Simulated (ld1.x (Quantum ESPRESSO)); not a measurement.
## PW91 TM dataset for O (Z = 8), scalar-relativistic all-electron reference.

O (Z = 8), norm-conserving Troullier–Martins (Kleinman–Bylander form), made with ld1.x (Quantum ESPRESSO) 7.5 (PW91, scalar-relativistic). Core [He], reference 2s2 2p4. Waves: 2p (bound): rc 1.25 bohr; 3d channel at 0.4 Ry: rc 0.95 bohr; 2s (bound): rc 0.95 bohr. Local part: the s channel. Core correction: a·sin(br)/r model core, default radius (core density twice the valence density).

All-electron outer shells of the reference configuration (PW91, scalar-relativistic, ld1.x):

```csv
shell,level (eV),outermost node (bohr),outermost maximum (bohr)
1s,-515.10,–,0.13
2s,-24.01,0.28,0.87
2p,-9.11,–,0.82
```

Estimate the cutoffs (Ry, on a coarse ladder) from which the occupation-weighted sum of valence levels, in a spherical-Bessel basis at the reference potential, stays within 10 and 1 mRy of its value at 400 Ry.

90 Ry and 160 Ry.

What does a ghost test show?

No extra level below or beside the all-electron valence levels (p, d, s, f tested).

Tests: 2s2 2p3; 2s2 2p2; 2s2 2p1; 2s2 2p3.5; 2s2 2p0; 2s0 2p6; 2s2 2p4.3. Which has the largest error in its energy relative to the reference configuration, and how large is it?

2s2 2p0, with +1224 meV (all-electron minus pseudo) on +181.27 eV.

Time and hardware: the calculation behind this took 1.4 s of wall time on one thread (processor not recorded).
